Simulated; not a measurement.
Ionisation ladder of tin, from Sn22+ to Sn43+. Each ion is in the ground configuration listed by NIST, and IE = E(next ion) - E(this ion). All-electron calculation, non-relativistic Kohn-Sham, TPSS, spin-polarised, spherical densities, point nucleus; open shells are filled with parallel spins first (spin-orbit coupling, left out, can overturn this in heavy ions); meta-GGA in the generalised Kohn-Sham scheme; relativity is left out, which matters for an element this heavy. Program: a radial shooting solver on a logarithmic mesh with Libxc functionals.

species  configuration  E (hartree)  IE, Delta-SCF (eV)  -e(HOMO) (eV)     HOMO  <r> HOMO (bohr)  IE, NIST (eV)       kind  error (eV)
Sn22+        [Ar] 3d10  -5812.31991              1134.0         1099.3       3d            0.305           1127     theory        +7.0
Sn23+         [Ar] 3d9  -5770.64728              1204.2         1168.9  3d down            0.301           1195     theory        +9.2
Sn24+         [Ar] 3d8  -5726.39538              1275.6         1239.7  3d down            0.297           1269     theory        +6.6
Sn25+         [Ar] 3d7  -5679.51871              1348.1         1311.7  3d down            0.294           1347     theory        +1.1
Sn26+         [Ar] 3d6  -5629.97536              1421.7         1384.8  3d down            0.290           1421     theory        +0.7
Sn27+         [Ar] 3d5  -5577.72968              1519.4         1480.7    3d up            0.285           1508     theory       +11.4
Sn28+         [Ar] 3d4  -5521.89125              1597.7         1558.4    3d up            0.281           1596     theory        +1.7
Sn29+         [Ar] 3d3  -5463.17805              1677.0         1637.2    3d up            0.278           1676     theory        +1.0
Sn30+         [Ar] 3d2  -5401.54760              1757.5         1717.1    3d up            0.275           1763     theory        -5.5
Sn31+         [Ar] 3d1  -5336.96094              1838.8         1798.0    3d up            0.272           1844     theory        -5.2
Sn32+             [Ar]  -5269.38531              2067.8         2032.0       3p            0.306           2074  semi-emp.        -6.2
Sn33+     [Ne] 3s2 3p5  -5193.39654              2139.0         2103.5  3p down            0.304           2142  semi-emp.        -3.1
Sn34+     [Ne] 3s2 3p4  -5114.78912              2209.1         2174.4  3p down            0.302           2227  semi-emp.       -17.9
Sn35+     [Ne] 3s2 3p3  -5033.60631              2304.8         2267.8    3p up            0.299           2326  semi-emp.       -21.2
Sn36+     [Ne] 3s2 3p2  -4948.90561              2378.6         2341.8    3p up            0.297           2443  semi-emp.       -64.4
Sn37+     [Ne] 3s2 3p1  -4861.49296              2451.2         2415.2    3p up            0.295           2499  semi-emp.       -47.8
Sn38+         [Ne] 3s2  -4771.41480              2601.3         2570.6       3s            0.308           2687  semi-emp.       -85.7
Sn39+         [Ne] 3s1  -4675.81953              2679.7         2648.7    3s up            0.306         2762.5  semi-emp.       -82.8
Sn40+             [Ne]  -4577.34324              6397.0         6296.0       2p            0.110           6421  semi-emp.       -24.0
Sn41+     [He] 2s2 2p5  -4342.25605              6598.3         6498.0  2p down            0.109           6631  semi-emp.       -32.7
Sn42+     [He] 2s2 2p4  -4099.77233              6795.0         6698.0  2p down            0.108           6859  semi-emp.       -64.0
Sn43+     [He] 2s2 2p3  -3850.06158              7070.5         6965.1    2p up            0.107           7080  semi-emp.        -9.5

Reference values: NIST Atomic Spectra Database (exp. = measured, semi-emp. = semi-empirical, theory = theoretical value adopted there). The ionisation energy per charge of the ion left behind rises most, in proportion, at Sn40+ ([Ne]), from 66.992 to 156.03 eV. Against the entries that are not theoretical the mean signed error is -1.2 % and the largest -3.2 %. Relativity is left out here, which matters for elements this heavy. Open shells are spherical and high-spin; term and fine-structure splittings are not resolved.

Cost: 23 timed runs behind this took 0.05 to 0.12 s of wall time each (median 0.1 s), on one thread (processor not recorded).
